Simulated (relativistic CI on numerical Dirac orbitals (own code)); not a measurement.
# Line list: Electric-dipole lines, Og XL

Calculated at this level of theory: Dirac-Coulomb-Breit CI, orbitals from a KLI potential per configuration, a model potential for QED, unscaled Slater integrals (own radial code, finite nucleus).

Configuration list (outside the closed core [Kr] 4d10 4f14): 5s2 5p6 5d10 5f, 5s2 5p6 5d10 6s, 5s2 5p6 5d10 5g, 5s2 5p6 5d9 5f2, 5s2 5p6 5d10 6p, 5s2 5p6 5d9 5f 6s, 5s2 5p6 5d9 5f 5g, 5s2 5p6 5d10 6d, 5s2 5p5 5d10 5f2, 5s2 5p6 5d9 5f 6p, 5s2 5p6 5d10 6f, 5s2 5p6 5d10 7s, 5s2 5p5 5d10 5f 5g, 5s2 5p6 5d10 7p, 5s 5p6 5d10 5f2, 5s2 5p6 5d10 6g, 5s2 5p5 5d10 5f 6s, 5s2 5p6 5d10 7d, 5s2 5p6 5d10 8s, 5s 5p6 5d10 5f 5g. Double excitations out of closed p, d and f shells are left out; levels of such configurations are missing from the list, as are those of other unlisted configurations, and high levels can miss mixing partners.

| λ vac (nm) | Lower | Upper | A (s⁻¹) | E lower (Ry) | E upper (Ry) |
| --- | --- | --- | --- | --- | --- |
| 2.5979 | 5s2 5p6 5d10 5f 2F°_5/2 [1] | 5s2 5p6 5d9 5f 6p 2G_7/2 [213] | 3.71e+12 | 0.0000 | 35.0772 |
| 2.6039 | 5s2 5p6 5d10 5f 2F°_7/2 [2] | 5s2 5p6 5d9 5f 6p 2G_9/2 [265] | 3.33e+12 | 0.9861 | 35.9822 |
| 3.1386 | 5s2 5p6 5d10 5f 2F°_5/2 [1] | 5s2 5p6 5d9 5f 6p 2F_5/2 [184] | 3.68e+12 | 0.0000 | 29.0344 |
| 3.1508 | 5s2 5p6 5d10 5f 2F°_7/2 [2] | 5s2 5p6 5d9 5f 6p 2F_7/2 [192] | 4.72e+12 | 0.9861 | 29.9079 |
| 3.1621 | 5s2 5p6 5d10 5f 2F°_7/2 [2] | 5s2 5p6 5d9 5f 6p 2G_9/2 [191] | 3.32e+12 | 0.9861 | 29.8042 |
| 3.1894 | 5s2 5p6 5d10 5f 2F°_5/2 [1] | 5s2 5p6 5d9 5f 6p 2G_7/2 [181] | 2.49e+12 | 0.0000 | 28.5715 |
| 3.8316 | 5s2 5p6 5d10 5f 2F°_5/2 [1] | 5s2 5p6 5d9 5f2 2F_5/2 [135] | 1.52e+13 | 0.0000 | 23.7827 |
| 3.8414 | 5s2 5p6 5d10 6p 2P°_1/2 [4] | 5s2 5p6 5d9 5f 6p 2D_3/2 [194] | 1.67e+13 | 7.6836 | 31.4059 |
| 3.8421 | 5s2 5p6 5d10 6s 2S_1/2 [3] | 5s2 5p6 5d9 5f 6s 2P°_3/2 [178] | 1.63e+13 | 3.1580 | 26.8760 |
| 3.8475 | 5s2 5p6 5d10 6s 2S_1/2 [3] | 5s2 5p6 5d9 5f 6s 2P°_1/2 [177] | 1.61e+13 | 3.1580 | 26.8425 |
| 3.8536 | 5s2 5p6 5d10 6p 2P°_1/2 [4] | 5s2 5p6 5d9 5f 6p 2P_1/2 [193] | 1.66e+13 | 7.6836 | 31.3307 |
| 3.8616 | 5s2 5p6 5d10 5f 2F°_7/2 [2] | 5s2 5p6 5d9 5f2 2F_7/2 [146] | 1.48e+13 | 0.9861 | 24.5840 |
| 3.8742 | 5s2 5p6 5d10 5f 2F°_7/2 [2] | 5s2 5p6 5d9 5f2 2D_5/2 [145] | 1.28e+13 | 0.9861 | 24.5075 |
| 3.8817 | 5s2 5p6 5d10 5f 2F°_5/2 [1] | 5s2 5p6 5d9 5f2 2D_3/2 [132] | 1.18e+13 | 0.0000 | 23.4759 |
| 3.8915 | 5s2 5p6 5d10 5f 2F°_7/2 [2] | 5s2 5p6 5d9 5f2 2G_9/2 [143] | 1.27e+13 | 0.9861 | 24.4031 |
| 3.9752 | 5s2 5p6 5d10 5f 2F°_5/2 [1] | 5s2 5p6 5d9 5f2 2G_7/2 [128] | 1.17e+13 | 0.0000 | 22.9236 |
| 4.6391 | 5s2 5p6 5d9 5f2 4I_11/2 [11] | 5s2 5p6 5d9 5f 5g 2I°_13/2 [317] | 1.82e+12 | 17.0132 | 36.6566 |
| 4.6475 | 5s2 5p6 5d9 5f2 2K_13/2 [8] | 5s2 5p6 5d9 5f 5g 2L°_15/2 [296] | 2.50e+12 | 16.8401 | 36.4478 |
| 4.7067 | 5s2 5p6 5d9 5f2 2L_17/2 [24] | 5s2 5p6 5d9 5f 5g 4L°_19/2 [359] | 2.07e+12 | 17.8827 | 37.2437 |
| 4.7095 | 5s2 5p6 5d9 5f2 4K_15/2 [18] | 5s2 5p6 5d9 5f 5g 4L°_17/2 [337] | 1.60e+12 | 17.6632 | 37.0128 |

Terms are leading LS components. Brackets give the number of a level in order of energy, since labels repeat. The list gives strong lines, with weight on those to low levels, without lines whose two gauges differ by over a factor of 2.5, among the lowest 400 of 867 levels, so that lines to higher ones, which can be the strongest, are missing. Levels whose partners in the same complex of configurations lie outside the list can be far off, and so can their lines. Rates are taken at the computed energies, electric ones in the length gauge.

At this charge transitions that keep the count of f electrons are usually good to a few per cent. Terms inside the open d or f shell come out 10 to 20 % too wide with unscaled integrals. Levels that differ in their count of f electrons can be misplaced by several ten thousand cm⁻¹, since the correlation energy of f electrons is missing or only estimated; rates across such gaps can be off by orders of magnitude.

LS names give the leading component of a level, which can be under half, so a name can repeat, a term be missing and a line seem to break the LS rules.

The calculation behind this needed 2.1 s of wall time on one thread of Arm Neoverse V2. The host was shared with other jobs.
